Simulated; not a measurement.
Reaction (ligand exchange at the Al–C bond): `B[C]1([AlH2])CC1` + `CC(O)O` → `CC(O)[O][AlH2]` + `BC1CC1`

Computed with an electronic-structure code on PBE0-D4/def2-TZVP structures; ΔE is electronic, products minus reactants. CCSD(T)/CBS adds triple-zeta CCSD(T) − MP2 to the extrapolated MP2 energy (def2 sets, frozen cores). DFT in def2-TZVPP. B3LYP here is the variant with VWN-RPA as its local correlation; programs differ in this. One conformer a species, not always the lowest.

`B[C]1([AlH2])CC1`:

Cartesian coordinates in Å:
```
B 1.218 0.752 0.940
C 0.277 0.036 -0.023
Al 0.716 -1.653 -0.856
C -1.182 0.137 0.549
C -0.835 0.887 -0.655
H 0.937 1.854 1.336
H 2.219 0.238 1.356
H -0.415 -2.354 -1.732
H 2.140 -2.332 -0.680
H -1.308 0.678 1.479
H -1.801 -0.750 0.462
H -0.726 1.963 -0.572
H -1.238 0.544 -1.602
```

`CC(O)O`:

Cartesian coordinates in Å:
```
C -0.544 0.739 0.622
C -0.082 -0.439 -0.199
O 1.024 -0.995 0.461
O 0.234 -0.090 -1.520
H -1.399 1.216 0.142
H -0.829 0.418 1.625
H 0.267 1.467 0.715
H -0.884 -1.180 -0.302
H 1.322 -1.748 -0.059
H 0.891 0.613 -1.486
```

`CC(O)[O][AlH2]`:

```xyz
12

C     1.299   -1.110   -0.416
C    -0.094   -0.535   -0.387
O    -0.141    0.502   -1.342
O    -0.395   -0.067    0.888
Al   -1.024    1.428    1.386
H     2.021   -0.320   -0.200
H     1.518   -1.530   -1.398
H     1.392   -1.889    0.341
H    -0.831   -1.308   -0.651
H    -1.060    0.725   -1.516
H    -1.920    2.289    0.402
H    -0.764    1.814    2.892
```

`BC1CC1`:

Z-matrix (Å, degrees):
```
C
C 1 1.534
C 1 1.532 2 57.2
B 1 1.518 2 117.3 3 106.9
H 1 1.085 2 114.1 3 -104.2
H 2 1.082 1 117.2 3 -109.5
H 2 1.083 1 115.5 3 110.2
H 3 1.083 1 115.6 2 -110.1
H 3 1.082 1 117.2 2 109.6
H 4 1.201 1 118.6 2 -33.4
H 4 1.198 1 122.4 2 146.4
```

**Question.** Is it downhill or uphill in electronic energy at CCSD(T)/CBS, and by how much? (Best estimate.)

**Answer.** Computed: Downhill: ΔE = -132.6 kJ/mol.

**Question.** What do these levels give: B3LYP-D4, ωB97X-V, ωB97M-V, PBE0, B3LYP, MP2/def2-TZVPP, CCSD/def2-TZVPP, CCSD(T)/def2-TZVPP, SCS-MP2/def2-QZVPP, HF/CBS(def2), MP2/CBS(def2), CCSD/CBS(def2)? (Best estimate.)

**Answer.** The calculation gave: B3LYP-D4 -140.3, ωB97X-V -136.6, ωB97M-V -135.1, PBE0 -129.7, B3LYP -142.9, MP2/def2-TZVPP -133.2, CCSD/def2-TZVPP -136.9, CCSD(T)/def2-TZVPP -133.9, SCS-MP2/def2-QZVPP -136.6, HF/CBS(def2) -150.7, MP2/CBS(def2) -131.9, CCSD/CBS(def2) -135.6 kJ/mol.

Largest T1 diagnostic among the species: 0.012.

In def2-TZVPP, CCSD(T) changes the Hartree–Fock value by +16.0 kJ/mol (the triples alone add +3.0 kJ/mol) and MP2 changes it by +16.7 kJ/mol.

Wall times of runs on species here (10 to 13 atoms): PBE0-D4/def2-TZVPP single point (4 runs), 3.2 to 3.9 s each; wB97X-V/def2-TZVPP single point (4 runs), 9 to 9.5 s each; B97M-V/def2-TZVPP single point (3 runs), 9 to 12 s each; MP2/def2-QZVPP single point (4 runs), 23 to 31 s each; PBE0-D4/def2-TZVP relaxation (4 runs), 18 to 59 s each; PBE0-D4/def2-TZVP vibrational analysis (3 runs), 2 to 3.6 min each. They ran on 2 to 4 threads of Arm Neoverse V1 or virtual AMD Turin. The hosts were shared, and the program was a development build.
